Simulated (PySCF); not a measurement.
## Computed properties of CsF, SMILES [F][Cs]

CsF, SMILES [Cs][F]. Coordinates come from a B3LYP-D3(BJ)/def2-TZVPD optimisation. The def2 effective core potentials stand for the cores of Cs; spin–orbit coupling is left out. All values are computed for the isolated molecule unless a solvent is named; none is compared with measurement here.

**Structure.** The optimised structure has C∞v symmetry. All 1 harmonic modes at B3LYP-D3(BJ)/def2-TZVPD (PySCF) are real, so it is a minimum.

**Vibrations.** The strongest infrared lines (harmonic, unscaled, degenerate partners summed) lie at 344 cm⁻¹ (126 km/mol, F 87 %, Cs 13 %). The softest mode is at 344 cm⁻¹ and the zero-point energy is 0.5 kcal/mol.

**Electronic structure.** PBE0/def2-TZVPD (PySCF) places the frontier levels at -6.48 and -0.86 eV, a gap of 5.62 eV, and gives a dipole moment of 8.20 D and a mean polarisability of 29.3 bohr³.

**Excitations.** TDA-ωB97X/def2-TZVPD (PySCF) has S1 at 5.73 eV (216 nm, f = 0.022, weak); the most intense of the 10 singlets computed lies at 6.00 eV (f = 0.03). Strengths of degenerate partners are summed. T1 (TDA) is at 5.68 eV, 0.05 eV under S1. No vertical singlet excitation falls in the visible range (under 3.1 eV).
